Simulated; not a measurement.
An input meant for `FC(F)(F)c1sc(-c2sc(-c3sc(-c4sc(-c5sc(-c6sc(C(F)(F)F)c7c6OCCO7)c6c5OCCO6)c5c4OCCO5)c4c3OCCO4)c3c2OCCO3)c2c1OCCO2` (charge 0, singlet).

```yaml
crystal:
  periodic: [false, false, false]
  atoms:
    - {symbol: F, position_ang: [10.807240, -4.814211, 1.052486]}
    - {symbol: C, position_ang: [11.440450, -3.615797, 1.143531]}
    - {symbol: F, position_ang: [11.931564, -3.517771, 2.407184]}
    - {symbol: F, position_ang: [12.515779, -3.654519, 0.318285]}
    - {symbol: C, position_ang: [10.512053, -2.501835, 0.802264]}
    - {symbol: S, position_ang: [8.814292, -2.782700, 0.540668]}
    - {symbol: C, position_ang: [8.492900, -1.074952, 0.296921]}
    - {symbol: C, position_ang: [7.156162, -0.613262, 0.035716]}
    - {symbol: S, position_ang: [5.775552, -1.406350, 0.785545]}
    - {symbol: C, position_ang: [4.621664, -0.360470, -0.034053]}
    - {symbol: C, position_ang: [3.208389, -0.482837, 0.145537]}
    - {symbol: S, position_ang: [2.051114, 0.552497, -0.689203]}
    - {symbol: C, position_ang: [0.671618, -0.250241, 0.062147]}
    - {symbol: C, position_ang: [-0.677356, 0.150645, -0.187678]}
    - {symbol: S, position_ang: [-2.051995, -0.586526, 0.635449]}
    - {symbol: C, position_ang: [-3.207254, 0.459297, -0.189207]}
    - {symbol: C, position_ang: [-4.618822, 0.365694, 0.019595]}
    - {symbol: S, position_ang: [-5.776272, 1.337065, -0.882820]}
    - {symbol: C, position_ang: [-7.153367, 0.619079, -0.055302]}
    - {symbol: C, position_ang: [-8.489370, 1.063890, -0.347799]}
    - {symbol: S, position_ang: [-8.794733, 2.737236, -0.779885]}
    - {symbol: C, position_ang: [-10.498025, 2.447840, -0.996443]}
    - {symbol: C, position_ang: [-11.423098, 3.534245, -1.423969]}
    - {symbol: F, position_ang: [-12.421244, 3.741942, -0.528103]}
    - {symbol: F, position_ang: [-12.026254, 3.265268, -2.611182]}
    - {symbol: F, position_ang: [-10.752633, 4.707105, -1.568144]}
    - {symbol: C, position_ang: [-10.821659, 1.127787, -0.716612]}
    - {symbol: C, position_ang: [-9.681100, 0.336644, -0.361594]}
    - {symbol: O, position_ang: [-9.767078, -1.002714, -0.119438]}
    - {symbol: C, position_ang: [-10.996001, -1.557932, -0.591549]}
    - {symbol: C, position_ang: [-12.177856, -0.682318, -0.198584]}
    - {symbol: O, position_ang: [-12.076573, 0.612747, -0.801620]}
    - {symbol: C, position_ang: [-6.720804, -0.337270, 0.864738]}
    - {symbol: C, position_ang: [-5.303225, -0.481817, 0.895045]}
    - {symbol: O, position_ang: [-4.664280, -1.357512, 1.727013]}
    - {symbol: C, position_ang: [-5.560299, -2.319091, 2.287874]}
    - {symbol: C, position_ang: [-6.834651, -1.642887, 2.778260]}
    - {symbol: O, position_ang: [-7.544255, -1.034648, 1.697486]}
    - {symbol: C, position_ang: [-2.531761, 1.326317, -1.052916]}
    - {symbol: C, position_ang: [-1.124174, 1.153639, -1.053892]}
    - {symbol: O, position_ang: [-0.287042, 1.905423, -1.829644]}
    - {symbol: C, position_ang: [-0.931164, 3.078811, -2.333621]}
    - {symbol: C, position_ang: [-2.319159, 2.750528, -2.872311]}
    - {symbol: O, position_ang: [-3.165442, 2.251950, -1.832050]}
    - {symbol: C, position_ang: [1.118412, -1.268861, 0.909973]}
    - {symbol: C, position_ang: [2.530045, -1.397332, 0.956312]}
    - {symbol: O, position_ang: [3.164079, -2.333032, 1.723377]}
    - {symbol: C, position_ang: [2.272746, -3.363491, 2.159435]}
    - {symbol: C, position_ang: [0.965565, -2.769480, 2.672753]}
    - {symbol: O, position_ang: [0.278299, -2.068566, 1.632605]}
    - {symbol: C, position_ang: [5.309594, 0.564935, -0.823804]}
    - {symbol: C, position_ang: [6.727093, 0.421782, -0.796370]}
    - {symbol: O, position_ang: [7.555475, 1.196947, -1.551341]}
    - {symbol: C, position_ang: [6.854726, 1.915213, -2.567793]}
    - {symbol: C, position_ang: [5.572993, 2.532350, -2.021966]}
    - {symbol: O, position_ang: [4.675138, 1.513569, -1.575976]}
    - {symbol: C, position_ang: [9.676102, -0.341496, 0.401657]}
    - {symbol: C, position_ang: [10.822664, -1.154922, 0.678073]}
    - {symbol: O, position_ang: [12.070065, -0.638228, 0.836902]}
    - {symbol: C, position_ang: [12.161663, 0.717661, 0.385126]}
    - {symbol: C, position_ang: [10.963671, 1.529859, 0.857920]}
    - {symbol: O, position_ang: [9.748304, 1.017111, 0.308851]}
    - {symbol: H, position_ang: [-10.962780, -1.669870, -1.700732]}
    - {symbol: H, position_ang: [-11.084866, -2.563829, -0.136410]}
    - {symbol: H, position_ang: [-12.220868, -0.578117, 0.910127]}
    - {symbol: H, position_ang: [-13.131461, -1.120231, -0.552493]}
    - {symbol: H, position_ang: [-5.022329, -2.804460, 3.125212]}
    - {symbol: H, position_ang: [-5.812204, -3.092302, 1.525750]}
    - {symbol: H, position_ang: [-6.579425, -0.875272, 3.545361]}
    - {symbol: H, position_ang: [-7.522938, -2.382611, 3.231932]}
    - {symbol: H, position_ang: [-1.011067, 3.842336, -1.525701]}
    - {symbol: H, position_ang: [-0.282229, 3.476935, -3.137807]}
    - {symbol: H, position_ang: [-2.238878, 1.994910, -3.687415]}
    - {symbol: H, position_ang: [-2.810630, 3.657923, -3.273856]}
    - {symbol: H, position_ang: [2.795987, -3.917287, 2.962891]}
    - {symbol: H, position_ang: [2.064635, -4.063235, 1.317520]}
    - {symbol: H, position_ang: [0.282542, -3.567612, 3.023165]}
    - {symbol: H, position_ang: [1.173790, -2.077221, 3.520950]}
    - {symbol: H, position_ang: [6.609516, 1.233724, -3.415380]}
    - {symbol: H, position_ang: [7.545030, 2.700693, -2.933306]}
    - {symbol: H, position_ang: [5.813684, 3.220811, -1.179121]}
    - {symbol: H, position_ang: [5.041721, 3.102288, -2.808642]}
    - {symbol: H, position_ang: [12.219196, 0.740007, -0.727452]}
    - {symbol: H, position_ang: [13.104968, 1.123764, 0.799298]}
    - {symbol: H, position_ang: [11.045154, 2.581640, 0.520364]}
    - {symbol: H, position_ang: [10.914968, 1.514961, 1.971878]}
basis:
  gaussian: {orbitals: 6-31G, fitting: {mean_field: def2-universal-jkfit}}
magnetization: {spin_polarized: true, initial_magnetization: 1}
hamiltonian: {xc: {name: PBE0}, dispersion: d3bjatm}
scf: {lower_state_search: off}
```

```sh
$ dft run in.yaml --threads 11 --pin off --events-out ev --progress --plain --max-ram 174080MiB --backend cuda --devices 0, --max-vram 75GiB
```

It prints (some lines left out):

```
Error: a molecule whose nuclei and cores have a total charge of 498 cannot have a net charge of 0 together with 1 unpaired electrons
```

In this input the number of unpaired electrons doesn't fit the electron count. The program refused the input.

Timing: the calculation behind this (86 atoms in its input) lasted 0.1 s of wall time on one NVIDIA H100 GPU, with 11 threads of AMD EPYC 7R13. The host was shared, and the program was a development build.
